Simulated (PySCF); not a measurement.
Intended: C3H3 (SMILES [CH]=C=C), doublet (typed; the unrestricted solution is spin-contaminated), geometry from GFN2-xTB, MP2/6-31G (PySCF).

PySCF was given this input:
```python
from pyscf import gto, scf, mp

mol = gto.Mole()
mol.atom = '''
    C     0.00140388   -0.01899720    0.10918779
    C     0.01684836   -0.22799011    1.31038999
    C    -0.01571971    0.21271738   -1.22260886
    H     0.03012627   -0.40766541    2.34308704
    H     0.89984787    0.24626573   -1.78481618
    H    -0.94516933    0.36701923   -1.74008438
'''
mol.basis = '6-31g'
mol.verbose = 5
mol.build()

mf = scf.UHF(mol)
mf.kernel()

pt = mp.MP2(mf)
pt.kernel()
print('E(MP2) = %.10f' % pt.e_tot)
mf.analyze()
```

What the program printed (banner, timings and long lists left out):

```
Traceback (most recent call last):
  File "input.py", line 14, in <module>
  File "site-packages/pyscf/gto/mole.py", line 2604, in build
  File "site-packages/pyscf/gto/mole.py", line 2392, in nelec
RuntimeError: Electron number 21 and spin 0 are not consistent
Note mol.spin = 2S = Nalpha - Nbeta, not 2S+1
```

Task: Diagnose this run.

Result: spin was left out for an open shell. The program stops before any SCF cycle: `RuntimeError: Electron number 21 and spin 0 are not consistent`. Mend: spin=1.
```diff
 mol.basis = '6-31g'
+mol.spin = 1
 mol.build()
```
The mended run converges to -115.44001 Eh.
